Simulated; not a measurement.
Coupled-cluster diagnostics for the cluster Ti3C3.

Geometry of the singlet (PBE0-D4/def2-SVP):

```csv
atom,x (Å),y (Å),z (Å)
Ti1,1.417,0.349,-0.927
Ti2,-0.796,0.741,-1.517
Ti3,0.951,-0.629,1.273
C4,-0.872,-0.474,1.114
C5,-0.389,-0.704,-0.298
C6,-0.311,0.717,0.356
```

Correlated methods freeze 18 core orbitals; core or outer-core shells of Ti are correlated, in sets that lack core-valence functions. No other spin state of charge 0 was run. The geometry of the singlet was relaxed on an unsound state (restricted singlet, unstable towards broken spin symmetry at other levels and untested here). Another isomer (quintet) lies 2.81 eV lower at PBE0-D4/def2-TZVP; other spin states weren't run for this one.

(1) Estimate the CCSD(T) correlation energy, the shares of MP2 and (T), T1 and the reference's ⟨S²⟩ for: charge 0, singlet, own geometry in def2-SVP; and the rough time on 4 threads of Arm Neoverse V1 on a shared host.

Answers

(1) 
| state | basis | correlation (eV) | MP2 share (%) | (T) share (%) | T1 | ⟨S²⟩ (pure) | wall time | remarks |
| --- | --- | --- | --- | --- | --- | --- | --- | --- |
| charge 0, singlet, own geometry | def2-SVP | -40.155 | 86.1 | 10.6 | 0.117 | 0.00 (0.00) | 3.4 min | flagged by the program, large T1 (0.117), restricted SCF unstable |
Customary marks for T1 are 0.02 (closed shells), 0.045 (open shells) and about 0.05 (3d metals). T1 exceeds 0.02 in 1 of 1 rows and 0.045 in 1; the higher it lies, the less the single-reference result can be trusted.
